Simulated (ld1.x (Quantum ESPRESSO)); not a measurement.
# Pseudopotential generation for Yb (Z = 70): PAW, PBEsol, scalar-relativistic.

ld1.x (Quantum ESPRESSO) 7.5 was run on this input:

```
&input
   title='Yb', zed=70., rel=1, dft='PBESOL', iswitch=3,
   config='[Xe] 4f14 5d0 6s1.5 6p0',
   nld=4, rlderiv=3.60, eminld=-6.0, emaxld=5.0, deld=0.02
 /
 &inputp
   pseudotype=3, lpaw=.true., tm=.true., lloc=-1, rcloc=0.90,
   nlcc=.true., new_core_ps=.true., rcore=0.85,
   which_augfun='BESSEL', rmatch_augfun=0.75,
   file_pseudopw='Yb.UPF', file_wfcaegen='ae.wfc', file_wfcncgen='nc.wfc', file_beta='beta', file_chi='chi', file_wfcusgen='us.wfc'
 /
8
5S  1  0   2.00   0.00  1.60  1.95  0.0
6S  2  0   1.50   0.00  1.60  1.95  0.0
5P  2  1   6.00   0.00  1.90  2.40  0.0
6P  3  1   0.00   0.00  1.90  2.40  0.0
5D  3  2   0.00   0.00  2.65  3.30  0.0
5D  3  2   0.00   0.50  2.65  3.30  0.0
4F  4  3  14.00   0.00  0.90  1.10  0.0
4F  4  3   0.00   0.35  0.90  1.10  0.0
 &test
   configts(1)='4f14 5s2 5p6 5d0 6s1.5 6p0'
 /
```

Command:

```bash
ld1.x < Yb.in > Yb.out
```

Output (shortened: banner, matrices, multipoles, cross overlaps and the repeated all-electron block are left out):

```
Program LD1 v.7.5
     --------------------------- All-electron run ----------------------------

     Yb
     scalar relativistic calculation

     atomic number is 70.00
     dft =PBESOL   lsd =0 sic =0 latt =0  beta=0.20 tr2=1.0E-14
     Exchange-correlation= PBESOL
                           (   1   4  10   8   0   0   0)
     mesh =1269 r(mesh) =  99.63413 a.u. xmin = -7.00 dx = 0.01250
     1 Ry =  13.60569312 eV, c = 137.03599908

     n l     nl                  e(Ry)          e(Ha)          e(eV)
     1 0     1S 1( 2.00)     -4499.9785     -2249.9893    -61225.3271
     2 0     2S 1( 2.00)      -762.6236      -381.3118    -10376.0230
     2 1     2P 1( 6.00)      -672.1909      -336.0954     -9145.6229
     3 0     3S 1( 2.00)      -172.0585       -86.0292     -2340.9750
     3 1     3P 1( 6.00)      -144.8040       -72.4020     -1970.1591
     4 0     4S 1( 2.00)       -34.0168       -17.0084      -462.8221
     4 1     4P 1( 6.00)       -25.0712       -12.5356      -341.1111
     3 2     3D 1(10.00)      -111.6230       -55.8115     -1518.7081
     5 0     5S 1( 2.00)        -4.2792        -2.1396       -58.2208
     5 1     5P 1( 6.00)        -2.2568        -1.1284       -30.7054
     4 2     4D 1(10.00)       -13.3036        -6.6518      -181.0052
     4 3     4F 1(14.00)        -0.4609        -0.2304        -6.2708
     5 2     5D 1( 0.00)        -0.2510        -0.1255        -3.4153
     6 0     6S 1( 1.50)        -0.4794        -0.2397        -6.5219
     6 1     6P 1( 0.00)        -0.2349        -0.1175        -3.1963

     final scf error:  7.5E-15 reached in  35 iterations

     Etot =  -28110.684551 Ry,  -14055.342275 Ha, -382465.347472 eV

     Ekin =   30636.054977 Ry,   15318.027488 Ha,  416824.762514 eV
     Encl =  -69195.142565 Ry,  -34597.571282 Ha, -941447.875338 eV
     Eh   =   11025.062310 Ry,    5512.531155 Ha,  150003.614446 eV
     Exc  =    -576.659272 Ry,    -288.329636 Ha,   -7845.849095 eV

     normalization and overlap integrals

     s(1S/1S) =  1.000000  <r> =   0.0197  <r2> =    0.0005  r(max) =   0.0123
     s(2S/2S) =  1.000000  <r> =   0.0833  <r2> =    0.0082  r(max) =   0.0708
     s(2P/2P) =  1.000000  <r> =   0.0742  <r2> =    0.0067  r(max) =   0.0572
     s(3S/3S) =  1.000000  <r> =   0.2168  <r2> =    0.0537  r(max) =   0.1997
     s(3P/3P) =  1.000000  <r> =   0.2163  <r2> =    0.0542  r(max) =   0.1972
     s(4S/4S) =  1.000000  <r> =   0.4880  <r2> =    0.2689  r(max) =   0.4557
     s(4P/4P) =  1.000000  <r> =   0.5184  <r2> =    0.3059  r(max) =   0.4790
     s(3D/3D) =  1.000000  <r> =   0.1961  <r2> =    0.0451  r(max) =   0.1595
     s(5S/5S) =  1.000000  <r> =   1.2080  <r2> =    1.6461  r(max) =   1.0661
     s(5P/5P) =  1.000000  <r> =   1.4493  <r2> =    2.4007  r(max) =   1.2386
     s(4D/4D) =  1.000000  <r> =   0.5602  <r2> =    0.3646  r(max) =   0.4912
     s(4F/4F) =  1.000000  <r> =   0.7887  <r2> =    0.8730  r(max) =   0.4851
     s(5D/5D) =  1.000000  <r> =   3.1226  <r2> =   12.2631  r(max) =   2.0168
     s(6S/6S) =  1.000000  <r> =   3.7029  <r2> =   15.5432  r(max) =   3.1629
     s(6P/6P) =  1.000000  <r> =   5.0710  <r2> =   29.3023  r(max) =   4.2695

     ------------------------ End of All-electron run ------------------------

     --------------------- Generating PAW atomic setup --------------------

      Generating local potential from pseudized AE potential:
      Matching radius rcloc =   0.9000

      Local pseudo, rcloc= 0.906 Estimated cut-off energy=    30.22 Ry

      Computing core charge for nlcc:

       r > 0.85 : true rho core
      Core charge pseudized with two Bessel functions
      Integrated core pseudo-charge :  20.71
      Wfc-us  5S rcutus= 1.967  Estimated cut-off energy=    14.24 Ry
      Wfc-us  6S rcutus= 1.967  Estimated cut-off energy=    28.75 Ry
      Wfc-us  5P rcutus= 2.402  Estimated cut-off energy=    14.84 Ry
      Wfc-us  6P rcutus= 2.402  Estimated cut-off energy=    27.70 Ry
      Wfc-us  5D rcutus= 3.325  Estimated cut-off energy=    10.30 Ry
      Wfc-us  5D rcutus= 3.325  Estimated cut-off energy=    18.21 Ry
      Wfc-us  4F rcutus= 1.107  Estimated cut-off energy=   129.22 Ry
      Wfc-us  4F rcutus= 1.107  Estimated cut-off energy=   139.02 Ry

     Required augmentation: BESSEL   radius:    0.750000
     Suggested rho cutoff for augmentation: 273.92 Ry

     Estimated PAW energy =-1002.564994 Ryd

     ------------------- End of pseudopotential generation -------------------

     Computing logarithmic derivative in   3.60663
     Computing logarithmic derivative in   3.60663
     Computing the partial wave expansion
     R is outside the sphere for l=    0 j= 0.00
     R is outside the sphere for l=    0 j= 0.00
     R is outside the sphere for l=    1 j= 0.00
     R is outside the sphere for l=    1 j= 0.00
     R is outside the sphere for l=    2 j= 0.00
     R is outside the sphere for l=    2 j= 0.00
     R is outside the sphere for l=    3 j= 0.00
     R is outside the sphere for l=    3 j= 0.00

     ---------------------- Testing the pseudopotential ----------------------

     Yb
     scalar relativistic calculation

     atomic number is 70.00   valence charge is 24.00
     dft = SLA  PW   PSX  PSC   lsd =0 sic =0 latt =0  beta=0.20 tr2=1.0E-14
     mesh =1269 r(mesh) =  99.63413 xmin = -7.00 dx = 0.01250

     n l     nl             e AE (Ry)        e PS (Ry)    De AE-PS (Ry)
     4 3     4F   1(14.00)       -0.46090       -0.46107        0.00017
     1 0     5S   1( 2.00)       -4.27915       -4.27931        0.00016
     2 1     5P   1( 6.00)       -2.25680       -2.25693        0.00012
     3 2     5D   1( 0.00)       -0.25102       -0.25107        0.00005
     2 0     6S   1( 1.50)       -0.47935       -0.47941        0.00005
     3 1     6P   1( 0.00)       -0.23492       -0.23497        0.00005

     eps = 5.8E-15  iter = 16

     Etot =  -28110.684551 Ry,  -14055.342275 Ha, -382465.347472 eV
     Etotps = -1002.564954 Ry,    -501.282477 Ha,  -13640.591103 eV

     Ekin =     892.929634 Ry,     446.464817 Ha,   12148.926585 eV
     Encl =   -1793.003907 Ry,    -896.501954 Ha,  -24395.060933 eV
     Ehrt =     474.168309 Ry,     237.084154 Ha,    6451.388499 eV
     Ecxc =    -576.658990 Ry,    -288.329495 Ha,   -7845.845255 eV
     (Ecc =     -74.226965 Ry,     -37.113482 Ha,   -1009.909303 eV)

     ---------------------- End of pseudopotential test ----------------------
```

The ghost test of this file was not conclusive. Its overlap operator is not positive definite in a basis up to 400 Ry (lowest eigenvalue s -0.03, p -0.79, d -0.80), so the file is unfit for use: the generalised eigenproblem breaks down once the basis is large enough, and its test numbers describe a broken file.

Generation and configuration tests took about 2.2 s on one core of a shared server CPU.

Transferability test of the new file with ld1.x, input:

```
&input
   title='Yb', zed=70., rel=1, dft='PBESOL', iswitch=2,
   config='[Xe] 4f14 5d0 6s1.5 6p0'
 /
 &test
   file_pseudo='Yb.UPF', nconf=8,
   configts(1)='4f14 5s2 5p6 5d0 6s1.5 6p0',
   configts(2)='4f14 5s2 5p6 5d0 6s2 6p0',
   configts(3)='4f14 5s2 5p6 5d0 6s1 6p0',
   configts(4)='4f14 5s2 5p6 5d0 6s0 6p0',
   configts(5)='4f12 5s2 5p6 5d0 6s0 6p0',
   configts(6)='4f14 5s2 5p6 5d0.5 6s1.5 6p0',
   configts(7)='4f14 5s2 5p6 5d0 6s1 6p1',
   configts(8)='4f13 5s2 5p6 5d1 6s1 6p0'
 /
```

```bash
ld1.x < Yb.test.in > Yb.test.out
```

Pseudopotential blocks of its output, shortened (energy terms left out; the distinct warnings before each block abridged to one line each):

```
     ---------------------- Testing the pseudopotential ----------------------

     n l     nl             e AE (Ry)        e PS (Ry)    De AE-PS (Ry)
     4 3     4F   1(14.00)       -0.46090       -0.46107        0.00017
     1 0     5S   1( 2.00)       -4.27915       -4.27931        0.00016
     2 1     5P   1( 6.00)       -2.25680       -2.25693        0.00012
     3 2     5D   1( 0.00)       -0.25102       -0.25107        0.00005
     2 0     6S   1( 1.50)       -0.47935       -0.47941        0.00005
     3 1     6P   1( 0.00)       -0.23492       -0.23497        0.00005

     eps = 1.7E-15  iter = 17

     Etot =  -28110.684551 Ry,  -14055.342275 Ha, -382465.347472 eV
     Etotps = -1002.564953 Ry,    -501.282477 Ha,  -13640.591089 eV

     ---------------------- End of pseudopotential test ----------------------

          Warning: n=3, l=2 expected 0 nodes, found 1
     ---------------------- Testing the pseudopotential ----------------------

     n l     nl             e AE (Ry)        e PS (Ry)    De AE-PS (Ry)
     4 3     4F   1(14.00)       -0.22488       -0.22636        0.00148
     1 0     5S   1( 2.00)       -4.04038       -4.04019       -0.00019
     2 1     5P   1( 6.00)       -2.01824       -2.01819       -0.00005
     3 2     5D   1( 0.00)       -0.04986       -0.04986        0.00000
     2 0     6S   1( 2.00)       -0.28930       -0.28930       -0.00000
     3 1     6P   1( 0.00)       -0.07968       -0.07964       -0.00004

     eps = 9.3E-15  iter = 21

     Etot =  -28110.876065 Ry,  -14055.438033 Ha, -382467.953163 eV
     Etotps = -1002.756554 Ry,    -501.378277 Ha,  -13643.197951 eV
     dEtot_ae =      -0.191515 Ry
     dEtot_ps =      -0.191601 Ry,   Delta E=       0.000086 Ry

     ---------------------- End of pseudopotential test ----------------------

          ---------------------- Testing the pseudopotential ----------------------

     n l     nl             e AE (Ry)        e PS (Ry)    De AE-PS (Ry)
     4 3     4F   1(14.00)       -0.72019       -0.71886       -0.00133
     1 0     5S   1( 2.00)       -4.54179       -4.54266        0.00087
     2 1     5P   1( 6.00)       -2.51872       -2.51931        0.00059
     3 2     5D   1( 0.00)       -0.47562       -0.47751        0.00189
     2 0     6S   1( 1.00)       -0.68059       -0.68088        0.00029
     3 1     6P   1( 0.00)       -0.40311       -0.40269       -0.00042

     eps = 2.8E-16  iter = 24

     Etot =  -28110.395071 Ry,  -14055.197535 Ha, -382461.408896 eV
     Etotps = -1002.275248 Ry,    -501.137624 Ha,  -13636.649448 eV
     dEtot_ae =       0.289480 Ry
     dEtot_ps =       0.289705 Ry,   Delta E=      -0.000225 Ry

     ---------------------- End of pseudopotential test ----------------------

          ---------------------- Testing the pseudopotential ----------------------

     n l     nl             e AE (Ry)        e PS (Ry)    De AE-PS (Ry)
     4 3     4F   1(14.00)       -1.29810       -1.29305       -0.00505  !
     1 0     5S   1( 2.00)       -5.12795       -5.13090        0.00296
     2 1     5P   1( 6.00)       -3.10080       -3.10326        0.00245
     3 2     5D   1( 0.00)       -0.97780       -0.98757        0.00977  !
     2 0     6S   1( 0.00)       -1.10689       -1.10816        0.00127
     3 1     6P   1( 0.00)       -0.75592       -0.74707       -0.00886  !

     eps = 5.2E-15  iter = 23

     Etot =  -28109.503842 Ry,  -14054.751921 Ha, -382449.283110 eV
     Etotps = -1001.382908 Ry,    -500.691454 Ha,  -13624.508548 eV
     dEtot_ae =       1.180709 Ry
     dEtot_ps =       1.182045 Ry,   Delta E=      -0.001336 Ry

     ---------------------- End of pseudopotential test ----------------------
```

The test run then stopped with an error in new_paw_hamiltonian: “negative rho”.
